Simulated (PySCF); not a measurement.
**Telling isomers of C₅H₉BO₂S apart by NMR**

PySCF 2.14 calculation with geometry from PBE0-D3(BJ)/def2-SVP and shielding tensors at PBE0/pcSseg-1 (GIAO); no solvent model, equivalent nuclei averaged, one computed conformer, no relativistic terms.

Scale: $^{1}$H and $^{13}$C against TMS (reference shieldings calculated alike). Where no couplings were computed, multiplicities follow the n + 1 count of equivalent neighbours, and m marks all less simple cases (inequivalent or close neighbours, rings, F or P nearby). Couplings to H on boron are left out. Carbons bonded to boron are broad in practice. Shifts are as computed. Against solution values, carbons near 30 ppm lie about +2 ppm off and those near 130 ppm about +5 ppm. Of 1211 compounds with measured shifts, 218 miss one by over three times the rms of a fit or turn the order of signals round; such compounds aren't used in these exercises.

(1) Tabulate the signals of `CC(=S)C1COBOC1`, `CC(=S)[C@@H]1CCOBO1` and their relative energies.

(2) What is the quickest way to tell CC(=S)C1COBOC1 from CC(=S)[C@@H]1CCOBO1?

Answers

(1) 
| SMILES | carbon types | δC | δH | E rel. (kcal/mol) |
| --- | --- | --- | --- | --- |
| CC(=S)C1COBOC1 | 1×C 1×CH 2×CH2 1×CH3 | 275.2, 70.9, 60.4, 47.4 | 4.16 (br, 1H), 3.99 (m, 2H), 3.78 (m, 2H), 3.46 (m, 1H), 3.15 (s, 3H) | 2.4 |
| CC(=S)[C@@H]1CCOBO1 | 1×C 1×CH 2×CH2 1×CH3 | 280.1, 85.8, 63.1, 41.3, 38.9 | 4.69 (m, 1H), 4.29 (br, 1H), 4.08 (m, 1H), 3.99 (m, 1H), 3.14 (s, 3H), 2.08 (m, 1H), 1.54 (m, 1H) | 0.0 |

Energies are electronic energies at PBE0/pcSseg-1 on these geometries, without zero-point or thermal terms, each for the one conformer computed, which needn't be the lowest.

(2) Count the carbon signals: 4 against 5. The first has an sp3 CH in a ring at 60.4 ppm, the second an sp3 CH2 in a ring at 38.9 ppm. Their most deshielded carbons lie at 275.2 and 280.1 ppm. In the proton spectra the most deshielded non-exchanging signals are 4.16 (br, 1H) and 4.69 (m, 1H).

Timing: of two timed runs behind this (PBE0/pcSseg-1 NMR shielding; inputs of 18 atoms), the shorter took 76 s of wall time and the longer 91 s, on one thread of Arm Neoverse N1 or Intel Xeon at 2.7 GHz. The hosts were shared with other jobs.
